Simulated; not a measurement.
A set of 12 reactions (ligand exchange), with CCSD(T)/CBS values in kJ/mol:

```tsv
reaction	ΔE
`[F][Sn]([SiH3])([Cl])[Cl]` + `CC(C)S` → `CC(C)S[SiH3]` + `[F][SnH]([Cl])[Cl]`	-8.8
`C[SiH2][SiH](F)[SiH3]` + `C/N=C\N` → `C/N=C/N[SiH3]` + `C[SiH2][SiH2]F`	-63.9
`BSC(=C)[SiH3]` + HI → `BI` + `C=C([SiH3])S`	32.7
`[SeH][SiH2][SeH]` + HBr → `[SeH][SiH2]Br` + H₂Se	-28.4
`CBS[SiH3]` + `O=C(O)O` → `CBOC(=O)O` + `[SiH3]S`	-23.0
`O[SiH2]C[SiH](O)F` + `[NH2][ZnH]` → `O[SiH2][NH][ZnH]` + `C[SiH](O)F`	-66.0
`S[SiH](Cl)[O][GaH2]` + NH₃ → `[NH2][GaH2]` + `O[SiH](S)Cl`	38.3
`[OH][Sb]([OH])[SiH2]S` + `C=N` → `C=N[SiH2]S` + `[OH][SbH][OH]`	-5.1
`[CH3][InH][CH2]Cl` + `CCO` → `CC[O][InH][CH3]` + `CCl`	-64.6
`[GaH2][SnH3]` + CH₃SH → `C[S][GaH2]` + `[SnH4]`	-44.6
`[CH3][GeH]([F])[SiH3]` + `CC(C)(C)N` → `[CH3][GeH]([F])[NH]C(C)(C)C` + SiH₄	-19.8
`F[CH2][Zn][F]` + CH₃OH → `C[O][Zn][F]` + `CF`	-52.0
```

Gas-phase electronic energies from the program, PBE0-D4/def2-TZVP geometries. CBS: MP2 limit from def2 TZ/QZ plus the TZ coupled-cluster correction, frozen cores. This one scheme is used for every species. Double bonds are as drawn, so ΔE can hold a change between cis and trans. DFT in def2-TZVPP. B3LYP here is the variant with VWN-RPA as its local correlation; programs differ in this. Elements past krypton have def2 core potentials. For Br, Ga, Ge, I, In, Sb, Se, Sn outer-core shells are correlated without core-valence functions, which leaves a few kJ/mol of doubt a bond. Scalar relativity is left out up to krypton. One conformer a species, not always the lowest.

Problem. Give the mean, mean absolute and largest difference (level minus CCSD(T)/CBS, kJ/mol) for: PBE-D4, r2SCAN-D4, B3LYP-D4, ωB97M-V, B2PLYP, r2SCAN, PBE0, B3LYP, HF/def2-TZVPP, MP2/def2-TZVPP, SCS-MP2/def2-TZVPP, HF/def2-QZVPP, MP2/def2-QZVPP, MP2/CBS(def2). (Estimate.)

Solution. The calculation gave: 
```
             level  mean  mean absolute  largest
            PBE-D4   8.8            9.6     21.7
         r2SCAN-D4   2.1            3.7      9.0
          B3LYP-D4   2.2            3.5      6.6
           ωB97M-V   0.7            3.2     10.2
            B2PLYP  -1.1            2.7     -7.7
            r2SCAN   2.0            3.9     11.4
              PBE0   5.9            6.7     20.7
             B3LYP   1.1            5.0     16.3
     HF/def2-TZVPP  -9.0           11.0    -28.6
    MP2/def2-TZVPP  -2.4            4.3    -10.2
SCS-MP2/def2-TZVPP  -4.2            5.2    -12.6
     HF/def2-QZVPP  -9.9           12.2    -31.2
    MP2/def2-QZVPP  -2.2            3.5     -9.3
     MP2/CBS(def2)  -1.5            2.8     -8.1
```

The largest T1 diagnostic in the set is 0.017, for `C[O][Zn][F]` (customary mark 0.02).

CCSD(T)/CBS is a level of theory with its own doubt, and the functionals carry their triple-zeta basis error, so these figures describe this set and don't rank the functionals.

Wall-clock times of runs on species here (2 to 22 atoms): PBE-D4/def2-TZVPP single point (48 runs), 0.4 to 8 s each on 2 to 6 threads, plus one NVIDIA H100 GPU for 5 of the runs; r2SCAN-D4/def2-TZVPP single point (48 runs), 0.65 to 43 s each on 2 to 6 threads, plus one NVIDIA H100 GPU for 5 of the runs; CCSD(T)/def2-QZVPP single point (14 runs), 2.6 to 87 s each on 2 to 4 threads, plus one NVIDIA H100 GPU for 2 of the runs; PBE0-D4/def2-TZVP vibrational analysis (37 runs), 3.5 s to 5.1 min each on 2 to 4 threads, plus one NVIDIA H100 GPU for one of the runs. They ran on various AMD EPYC, Arm Neoverse and Intel Xeon processors (where recorded). Some hosts and some GPUs were shared, and the program was a development build.
